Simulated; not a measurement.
A set of 12 reactions (substitution), with CCSD(T)/CBS values in kJ/mol:

```json
{"reaction": "`C#CC(=O)O` + `FB[SeH]` → `C#C[Se]BF` + `O=CO`", "ΔE": "16.9"}
{"reaction": "`FCO[SiH2]F` + `[SH][SnH2][Cl]` → `FC[S][SnH2][Cl]` + `O[SiH2]F`", "ΔE": "-12.4"}
{"reaction": "`CBSCN` + `O[SiH2]B(O)F` → `CO[SiH2]B(O)F` + `BSCN`", "ΔE": "104.7"}
{"reaction": "`CC#CCF` + HBr → `FCBr` + `C#CC`", "ΔE": "27.3"}
{"reaction": "`CN=S=O` + `CB(O)S` → `COB(C)S` + `N=S=O`", "ΔE": "33.4"}
{"reaction": "`C/C=[C](/F)[ZnH]` + H₂Se → `C/C=C(\\F)[SeH]` + `[ZnH2]`", "ΔE": "36.1"}
{"reaction": "`[CH3][AlH][CH2][TeH]` + `C#CO` → `C#CO[CH2][AlH][CH3]` + H₂Te", "ΔE": "64.3"}
{"reaction": "`C=CB(N)CF` + `C[SiH2][TeH]` → `C=C[Te][SiH2]C` + `NBCF`", "ΔE": "26.6"}
{"reaction": "`C#CC[SeH]` + NH₃ → `NC[SeH]` + `C#C`", "ΔE": "54.3"}
{"reaction": "`C[SiH2]N(C)[SiH3]` + `S[Si]Cl` → `CS[Si]Cl` + `CN([SiH3])[SiH3]`", "ΔE": "60.0"}
{"reaction": "`C=C(C)CC` + `B1CN1` → `CCN1BC1` + `C=CC`", "ΔE": "16.8"}
{"reaction": "`CC1=CB1` + `CC[TeH]` → `CC[Te]C` + `B1C=C1`", "ΔE": "8.6"}
```

Program: an electronic-structure code. Geometries: PBE0-D4/def2-TZVP. ΔE: electronic, gas phase. CCSD(T)/CBS is the MP2 limit (def2-TZVPP, def2-QZVPP) plus CCSD(T) − MP2 in def2-TZVPP, frozen cores. This one scheme is used for every species. Double bonds are as drawn, so ΔE can hold a change between cis and trans. DFT in def2-TZVPP. def2 core potentials past Kr. For Br, Se, Sn, Te outer-core shells are correlated without core-valence functions, which leaves a few kJ/mol of doubt a bond. Scalar relativity is left out up to krypton. Each species was taken in one conformer, which may not be the lowest. Close contacts that the SMILES don't draw, and that count in the energies: Te···Al 2.86 Å in `[CH3][AlH][CH2][TeH]`.

Question: Give the mean, mean absolute and largest difference (level minus CCSD(T)/CBS, kJ/mol) for: PBE-D4, ωB97X-V, ωB97M-V, B2PLYP, PBE, PBE0, MP2/def2-TZVPP, SCS-MP2/def2-TZVPP, HF/def2-QZVPP, MP2/def2-QZVPP, SCS-MP2/def2-QZVPP, HF/CBS(def2), MP2/CBS(def2), CCSD/CBS(def2). (An estimate is asked.)

Answer: Computed: 
```tsv
level	mean	mean absolute	largest
PBE-D4	-0.4	4.6	-11.3
ωB97X-V	-1.1	5.2	-21.7
ωB97M-V	-0.1	4.0	-16.6
B2PLYP	0.1	3.6	-9.3
PBE	0.2	5.0	-11.3
PBE0	1.8	5.4	12.4
MP2/def2-TZVPP	0.4	2.8	6.6
SCS-MP2/def2-TZVPP	-1.2	3.2	-6.1
HF/def2-QZVPP	1.1	9.0	26.1
MP2/def2-QZVPP	0.5	3.6	6.5
SCS-MP2/def2-QZVPP	-1.0	2.0	-4.1
HF/CBS(def2)	1.1	9.0	26.1
MP2/CBS(def2)	0.6	4.4	10.2
CCSD/CBS(def2)	0.9	1.4	3.3
```

The largest T1 diagnostic in the set is 0.020, for `N=S=O` (customary mark 0.02).

CCSD(T)/CBS is a level of theory with its own doubt, and the functionals carry their triple-zeta basis error, so these figures describe this set and don't rank the functionals.

Wall times of runs on species here (2 to 16 atoms): PBE-D4/def2-TZVPP single point (48 runs), 0.3 to 4.9 s each on 2 to 4 threads, plus one NVIDIA H100 GPU for 2 of the runs; wB97X-V/def2-TZVPP single point (48 runs), 0.75 to 16 s each on 2 to 4 threads, plus one NVIDIA H100 GPU for 2 of the runs; PBE0-D4/def2-TZVP relaxation (48 runs), 1.4 s to 1.7 min each on 2 to 4 threads, plus one NVIDIA H100 GPU for 2 of the runs; PBE0-D4/def2-TZVP vibrational analysis (40 runs), 1.5 s to 4.5 min each on 2 to 4 threads, plus one NVIDIA H100 GPU for 2 of the runs. They ran on various AMD EPYC, Arm Neoverse and Intel Xeon processors (where recorded). Some hosts and some GPUs were shared, so the times are rough. The program was a development build.
